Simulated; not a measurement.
Species: Au XXXVIII. Configuration: [Ar] 3d10 4s2 4p5 4d6 4f1 (not the ground configuration). Calculated with a radial shooting solver on a logarithmic mesh with Libxc functionals: scalar-relativistic Kohn-Sham, PBEsol, spin-polarised, spherical densities, finite nucleus; open shells are filled with parallel spins first (spin-orbit coupling, left out, can overturn this in heavy ions); Fermi nuclear charge, rms radius 5.4371 fm.

X-ray form factor f0, the Fourier transform of the density (f0(0) = 42):

| sin(theta)/lambda (1/angstrom) | f0 (electrons) |
|---|---|
| 0.05 | 41.944 |
| 0.1 | 41.776 |
| 0.15 | 41.498 |
| 0.2 | 41.115 |
| 0.25 | 40.631 |
| 0.3 | 40.052 |
| 0.4 | 38.642 |
| 0.5 | 36.954 |
| 0.6 | 35.064 |
| 0.8 | 30.996 |
| 1 | 27.004 |
| 1.25 | 22.687 |
| 1.5 | 19.357 |
| 2 | 15.043 |

Timing: the calculation behind this took 0.19 s of wall time on one thread (processor not recorded).
